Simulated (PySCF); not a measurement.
A PySCF script (with the pyscf-properties extension) for the NMR shieldings of SMILES c1(Cl)c(C=C)n([SiH3])cn1, C5H7ClN2Si, on a GFN2-xTB geometry:

```python
import basis_set_exchange as bse
import numpy as np
from pyscf import gto, dft
from pyscf.prop import nmr

atoms = """
C     2.266668   -1.458358   -0.019197
C     0.987592   -1.100548   -0.082641
C     0.469593    0.221074    0.145547
C     1.061456    1.408270    0.529667
Cl    2.688173    1.722868    0.893580
N     0.143996    2.404683    0.608318
C    -0.983917    1.849325    0.281068
N    -0.872295    0.527315   -0.011809
Si   -2.187050   -0.540155   -0.487267
H     3.046778   -0.758745    0.218709
H     2.565702   -2.474536   -0.208146
H     0.233242   -1.839362   -0.327129
H    -1.917806    2.371317    0.240764
H    -2.321580   -1.561549    0.549661
H    -1.842298   -1.105099   -1.789919
H    -3.345852    0.342444   -0.552617
"""
names = dict.fromkeys(["C", "Cl", "N", "Si", "H"], "pcSseg-1")
basis = {el: gto.basis.parse(bse.get_basis(n, elements=[el], fmt="nwchem")) for el, n in names.items()}
mol = gto.M(atom=atoms, basis=basis, charge=0, verbose=0)
mf = dft.RKS(mol, xc="PBE0")
mf.grids.level = 2
mf.grids.alignment = dft.numint.BLKSIZE   # the property module wants whole blocks of grid points
mf.conv_tol = 1e-9
mf.kernel()

calc = nmr.RKS(mf)   # GIAO
C = mf.mo_coeff
Co = C[:, mf.mo_occ > 0]
resp = mf.gen_response(singlet=True, hermi=2)
def vind(x):   # induced exchange potential for any number of trial vectors
    d = np.einsum("pi,xij,qj->xpq", C, 2 * x.reshape(-1, C.shape[1], Co.shape[1]), Co, optimize=True)
    return np.einsum("xpq,pi,qj->xij", resp(d - d.transpose(0, 2, 1)), C, Co, optimize=True).ravel()
mo1, _ = nmr.rhf.solve_mo1(calc, with_cphf=vind)
sigma = calc.kernel(mo1)
for i, s in enumerate(sigma):   # ppm
    w = np.linalg.eigvalsh((s + s.T) / 2)
    print("%2d %-2s iso %8.1f  s11 %8.1f  s22 %8.1f  s33 %8.1f" % (i, mol.atom_pure_symbol(i), w.mean(), *w))
```

Q: Give the expected output.

A: 
```
 0 C  iso     65.0  s11    -43.4  s22     65.2  s33    173.1
 1 C  iso     58.5  s11    -54.9  s22     71.8  s33    158.7
 2 C  iso     53.9  s11    -16.4  s22     46.5  s33    131.5
 3 C  iso     43.1  s11    -17.2  s22     61.4  s33     85.0
 4 Cl iso    751.8  s11    564.0  s22    742.2  s33    949.0
 5 N  iso    -50.4  s11   -241.7  s22   -106.7  s33    197.1
 6 C  iso     45.5  s11    -29.6  s22     58.6  s33    107.6
 7 N  iso     91.6  s11      3.8  s22     92.9  s33    178.0
 8 Si iso    404.7  s11    380.4  s22    388.2  s33    445.4
 9 H  iso     24.8  s11     20.6  s22     24.1  s33     29.8
10 H  iso     26.0  s11     24.0  s22     24.6  s33     29.4
11 H  iso     24.9  s11     20.6  s22     24.0  s33     30.2
12 H  iso     24.7  s11     20.3  s22     26.0  s33     27.9
13 H  iso     26.6  s11     23.1  s22     25.0  s33     31.8
14 H  iso     26.6  s11     22.9  s22     25.3  s33     31.6
15 H  iso     26.8  s11     22.8  s22     26.1  s33     31.5
```

These numbers come from an equivalent density-fitted implementation of the same equations, which agrees with the script to about 0.01 ppm for H and up to a few tenths of a ppm for heavy atoms, so last digits may differ.

Q: Turn these shieldings into chemical shifts. Shifts are taken against calculated references (same method and geometry level): ¹³C (186.93 ppm) and ²⁹Si (349.16 ppm) and ¹H (31.72 ppm) vs TMS; ³⁵Cl (949.78 ppm) vs HCl; ¹⁵N (267.73 ppm) vs NH3.

A: Averaging equivalent atoms: C 3: 143.8; C 6: 141.4; C 2: 133.1; C 1: 128.4; C 0: 121.9; Cl 4: 198; N 5: 318.2; N 7: 176.1; Si 8: -55.5; H 12: 7.01; H 9: 6.88; H 11: 6.78; H 10: 5.70; H 13/14/15: 5.03 ppm. Experimental scales use liquid or dissolved standards, which lie at an offset from isolated NH3 (liquid NH3: subtract about 20 ppm). Unscaled 15N shifts of sp2 nitrogen come out 20 to 40 ppm too high even then.

Size and cost of the density-fitted run: 202 basis functions, 79 s wall time on 1 thread of an Arm Neoverse N1, shared host; peak memory 0.9 GiB.
